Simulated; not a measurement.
```yaml
crystal:
  periodic: [false, false, false]
  atoms:
    - {symbol: C, position_ang: [-0.438067, 0.461932, -0.538742]}
    - {symbol: C, position_ang: [0.694603, -0.587045, -0.564331]}
    - {symbol: S, position_ang: [1.068309, -1.093312, 1.190542]}
    - {symbol: Al, position_ang: [-0.524883, 0.354690, 1.408126]}
    - {symbol: H, position_ang: [-1.318742, 0.131410, -1.093342]}
    - {symbol: H, position_ang: [-0.123632, 1.417183, -0.964516]}
    - {symbol: H, position_ang: [1.616694, -0.195857, -0.994271]}
    - {symbol: H, position_ang: [0.416083, -1.488062, -1.110833]}
    - {symbol: H, position_ang: [-1.301764, 0.952761, 2.650367]}
basis:
  gaussian: {orbitals: def2-TZVPP}
total_charge: 4
hamiltonian: {xc: {name: r2SCANh}, dispersion: d3bjatm}
```

```sh
$ dft run in.yaml --threads 2 --pin off --events-out ev --progress --plain --max-ram 4352MiB
```

Shortened log:

```
Functional definition: r2SCANh
1208 factors; their error is unknown
mean field evaluation 1: about -19442.7468 eV, gradient 1.6e2 eV
mean field evaluation 2: about -19010.9754 eV, gradient 2.8e2 eV
mean field evaluation 4: about -19473.1464 eV, gradient 9.0e1 eV
mean field evaluation 8: about -19510.5220 eV, gradient 1.0e1 eV
mean field evaluation 16: about -19510.8938 eV, gradient 4.0e-2 eV
mean field -19510.89381990 eV, -717.0121229227 hartree, gradient 6.8e-5 eV, S^2 0.000000; 1 other end points of the search recorded, 0 dependent functions left out
reference -19510.89383080 eV, -717.0121233231 hartree; 21, 21 occupied and 195, 195 virtual orbitals, 1208 factors
Total energy: -19510.95277947 eV, -717.0142896469 hartree
```

(1) Something in this input is off. What?

Answers

(1) The charge is far from anything that the molecule holds. The run converged. The result belongs to that input, not to the molecule as meant.
